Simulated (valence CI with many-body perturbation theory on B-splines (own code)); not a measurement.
Valence orbitals of Hs⁴⁴⁺

Calculated by relativistic CI+MBPT: four valence electrons over a frozen Dirac-Fock core [Kr] 4d10 4f14, a basis of 11 s, 11 p, 10 d, 8 f, 5 g, 2 h functions for each j, with the one-electron correlation potential Σ1 (screened to all orders), the two-electron term Σ2, the three-electron term Σ3, Breit, model QED; selected single and double excitations, second order for the rest, scaled by the run's own slope (own B-spline code, finite nucleus).

The last digits are not significant, and no measured levels were compared; by estimate large intervals hold to a few tenths of a per cent, small ones and those within an open d or f shell to about a per cent. The list stops below the first excitations out of the core. The start configuration was taken from a lighter ion of the sequence.

These are the spectroscopic orbitals of the CI (the correlating ones are not listed), shaped by the core and the other valence electrons. h is the expectation value of the core's Dirac-Fock operator, without the valence repulsion; Σ1 is computed up to l = 3 at one energy for each symmetry, that of its lowest orbital but kept below the first core excitation, so for empty shells it is not the orbital's own correlation shift; Breit and QED include the response of the core.

```csv
Orbital,h (hartree),Σ1 (cm⁻¹),Breit (cm⁻¹),QED (cm⁻¹),⟨r⟩ (bohr)
5s1/2,-81.462,-28060,21250,15662,0.4551
6s1/2,-50.368,-9871,9803,7348,0.7371
7s1/2,-34.337,-4811,5259,4034,1.086
8s1/2,-24.928,-2770,3204,2469,1.500
9s1/2,-18.925,-1757,2099,1623,1.980
10s1/2,-14.858,-1190,1451,1124,2.527
5p1/2,-77.613,-28756,32197,3133,0.4593
6p1/2,-48.388,-10153,14951,1472,0.7503
7p1/2,-33.194,-5038,8056,824,1.106
8p1/2,-24.21,-2928,4959,509,1.527
9p1/2,-18.445,-1869,3273,337,2.015
10p1/2,-14.522,-1271,2275,235,2.569
5p3/2,-69.524,-20303,13588,3248,0.5159
6p3/2,-44.412,-7975,6627,1601,0.8201
7p3/2,-30.922,-4150,4452,919,1.189
8p3/2,-22.787,-2478,2791,578,1.624
9p3/2,-17.494,-1610,1866,387,2.126
10p3/2,-13.855,-1109,1310,272,2.694
5d3/2,-63.684,-18780,11448,-484,0.5254
6d3/2,-41.342,-7821,5756,-233,0.8439
7d3/2,-29.112,-4212,3365,-133,1.226
8d3/2,-21.631,-2566,2140,-83.0,1.675
9d3/2,-16.711,-1690,1447,-55.5,2.190
5d5/2,-62.258,-17117,7616,106,0.5393
6d5/2,-40.609,-7254,3816,62.7,0.8604
7d5/2,-28.681,-3930,2289,39.7,1.246
8d5/2,-21.355,-2403,1453,26.4,1.697
9d5/2,-16.524,-1586,981,18.4,2.216
5f5/2,-55.178,-15654,4157,-606,0.5473
6f5/2,-36.951,-6909,2250,-320,0.8859
7f5/2,-26.529,-3811,1344,-191,1.289
8f5/2,-19.978,-2358,871,-123,1.758
5f7/2,-54.776,-14901,2181,-338,0.5526
6f7/2,-36.735,-6555,1119,-176,0.8921
7f7/2,-26.398,-3608,662,-105,1.296
8f7/2,-19.892,-2231,422,-67.2,1.766
5g7/2,-48.128,,1149,-167,0.5426
6g7/2,-33.436,,613,-117,0.8984
7g7/2,-24.475,,347,-77.2,1.319
5g9/2,-48.059,,138,-87.6,0.5444
6g9/2,-33.381,,35.6,-65.5,0.9008
7g9/2,-24.437,,8.1,-43.9,1.322
6h9/2,-32.069,,,,0.8504
6h11/2,-32.049,,,,0.8513
```

Among the shells of the start configuration 5s2 5p2, Σ1 is largest in size for 5p1/2, where it is 0.17 % of h.

Lowest root of each symmetry, sizes in configuration state functions:

```csv
J,Parity,Roots,Reference,Variational,Second order,Change by selected CI (cm⁻¹),Change by second order (cm⁻¹)
0,even,2,46,4819,49297,-6194,-3
1,even,2,102,13311,127597,-4979,-8
2,even,2,148,13890,183596,-5257,-11
1,odd,2,115,14140,137484,-6140,-10
2,odd,2,150,16954,164335,-5298,-15
```

Cost: the calculation behind this took 80 s (wall time) on one thread of Intel Xeon Platinum 8488C (Sapphire Rapids). The host was shared, so the time is rough.
